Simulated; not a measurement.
The numbers below are computed, except where a source is named.
Neutral roentgenium, configuration [Rn] 5f14 6d10 7s1 (a chosen configuration; the ground configuration is not known).

Level of theory: scalar-relativistic Kohn-Sham, SCAN, spin-unpolarised, spherical densities, finite nucleus; meta-GGA in the generalised Kohn-Sham scheme; Fermi nuclear charge, rms radius 6.05 fm (estimated from 0.836 A^(1/3) + 0.57 fm) (a radial shooting solver on a logarithmic mesh with Libxc functionals).

Energy parts (Ry):
part                        energy
total                  -91576.0693
kinetic                120241.8555
electron-nucleus      -243222.5012
Hartree                 32748.3663
exchange-correlation    -1343.7899

Orbitals (lengths in bohr, moments of r in powers of bohr):
orbital  occ.  eigenvalue (Ry)      <r^2>       <r>
1s          2        -13792.73  0.0001452  0.009980
2s          2        -2798.124   0.002112   0.04188
2p          6        -2115.834   0.002180   0.04204
3s          2        -748.9147    0.01373    0.1093
3p          6        -566.2552    0.01638    0.1186
3d         10        -452.8174    0.01401    0.1095
4s          2        -213.0152    0.06140    0.2332
4p          6        -153.8163    0.07728    0.2609
4d         10        -110.4526    0.08351    0.2696
4f         14        -69.97555    0.07584    0.2565
5s          2        -54.34753     0.2388    0.4623
5p          6        -34.81416     0.3180    0.5326
5d         10        -19.07116     0.4094    0.6014
5f         14         -4.67061     0.6201    0.7293
6s          2         -9.19145      1.016    0.9548
6p          6         -4.12870      1.622     1.203
6d         10         -0.48393      4.082     1.857
7s          1         -0.64110      7.401     2.554

The highest occupied level is 6d at -6.584 eV. The density falls to 0.001 e/bohr^3 at r = 4.33 bohr. The electron density at the nucleus is 3.695e+07 e/bohr^3 (large components only). Summed over all electrons, <r^2> = 77.91 bohr^2, which gives a Langevin (diamagnetic) susceptibility term of -61.7 x 10^-6 cm^3/mol.

Timing: the run behind this needed 0.19 s (wall time) on one thread (processor not recorded).
